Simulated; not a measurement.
GaH2(nPr) (C3H9Ga). Total charge 0; singlet. Geometry PBE0-D4/def2-SVP; atoms count from 1.

Cartesian coordinates in Å:
```
Ga 1.822 -1.299 -0.872
H 1.537 -2.620 -1.686
H 3.184 -0.541 -1.117
C 0.477 -0.565 0.379
C -0.429 0.479 -0.285
C -1.468 1.064 0.664
H 0.998 -0.108 1.238
H -0.138 -1.389 0.780
H -0.949 0.033 -1.152
H 0.182 1.302 -0.697
H -0.985 1.559 1.522
H -2.106 1.809 0.162
H -2.124 0.275 1.065
```

Q: Estimate the Mulliken populations from the PBE0/def2-TZVP orbitals of the program.

A: 
| atom | charge (e) |
| --- | --- |
| Ga1 | 0.29 |
| H2 | -0.09 |
| H3 | -0.09 |
| C4 | -0.35 |
| C5 | -0.22 |
| C6 | -0.36 |
| H7 | 0.12 |
| H8 | 0.12 |
| H9 | 0.11 |
| H10 | 0.11 |
| H11 | 0.11 |
| H12 | 0.12 |
| H13 | 0.11 |
Mulliken values and Mayer orders depend strongly on the basis.

Q: And the Mayer bond orders between bonded heavy atoms (over 0.3)?

A: Ga1–C4 0.94 (1.98 Å); C4–C5 1.01 (1.53 Å); C5–C6 1.00 (1.52 Å).
